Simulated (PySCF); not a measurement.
Chain-length series, n-germane methyl/methyl (end groups after the name). Isolated molecules, 0 K electronic values unless said otherwise. One relaxed conformer stands for each flexible species; it need not be the lowest. Strings in code marks are SMILES.

Computed with TPSSh-D3(BJ)/def2-TZVP // PBE0-D3(BJ)/def2-SVP in PySCF 2.14.0. 

```tsv
n	species	HOMO–LUMO gap (eV)
2	`[GeH2]([CH3])[GeH2][CH3]` (C–Ge–Ge–C torsion 179°)	7.06
3	`[CH3][GeH2][GeH2][GeH2][CH3]` (C–Ge–Ge–Ge torsion 180°, Ge–Ge–Ge–C torsion 180°)	6.75
4	`[GeH2]([GeH2][GeH2][GeH2][CH3])[CH3]`	6.15
5	`[CH3][GeH2][GeH2][GeH2][GeH2][GeH2][CH3]`	5.72
6	`[CH3][GeH2][GeH2][GeH2][GeH2][GeH2][GeH2][CH3]`	5.41
```

Task: Fit the HOMO–LUMO gap to a + b/n by least squares and give the limit of the infinite chain.

Result: a = 4.80 eV and b = 4.90 eV, with a largest residual of 0.32 eV. The limit a is a rough one and may well be too high: the points curve against 1/n, and at n = 6 the gap already lies below the fitted line and is still falling.
